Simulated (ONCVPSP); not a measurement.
## Ra, ONCV: configuration errors across variants

Ra, optimised norm-conserving Vanderbilt (ONCV), made with ONCVPSP 4.0.1 (PBE, scalar-relativistic). Core [Xe] 4f14 5d10, reference 6s2 6p6 7s2. Waves: 6s+7s: rc 2.85 bohr, ncon 5, nbas 8, qcut 3.9 1/bohr, 3 projectors, debl 1.5 Ha; 6p: rc 3.50 bohr, ncon 5, nbas 8, qcut 3.7 1/bohr, 1 projector; d scattering state at 0.34 Ha: rc 2.85 bohr, ncon 4, nbas 7, qcut 3.9 1/bohr, local. Local part: the d channel. Core correction: polynomial model core, fcfact 0.65.

In the d channel the program set the typed energies aside and used 0.050 Ha.

All-electron excitation energies from the reference (eV): (1) 6s2 6p6 7s1 5.446; (2) 6s2 6p6 7s0 15.593; (3) 6s2 6p6 7s1.5 2.169; (4) 6s2 6p6 7s0 7p1 8.505.

2 further variants failed, have other tests or another functional or relativity, and are left out.

Errors AE − PS in meV (a dash: test not solved or not reliable):

```tsv
change	(1)	(2)	(3)	(4)	bound ghosts	GHOST(+) flags above zero
base	-1.0	-2.9	-0.4	+68	none	none
d: qcut 3.8	-1.0	-2.8	-0.4	+70	none	none
core correction polynomial model core, fcfact 0.42	-1.0	-2.8	-0.4	+69	none	none
d: nproj 1; local potential polynomial inside 2.60 bohr (lpopt 5, dvloc0 3 Ha)	-1.1	-3.7	-0.4	+12	none	s
all radii but the core radius scaled by about 0.90 (s 2.56, p 3.14, d 2.56 bohr)	-1.0	-3.5	-0.4	+47	none	s
```

(1) Give the same row for: p: rc 3.04.

Results:

(1) -1.2, -5.0, -0.4, +48; bound ghosts: none; GHOST(+) flags above zero: none.

Timing: 6 timed runs behind this needed 6 to 7.2 s of wall time each (median 6.3 s), on one thread (processor not recorded).
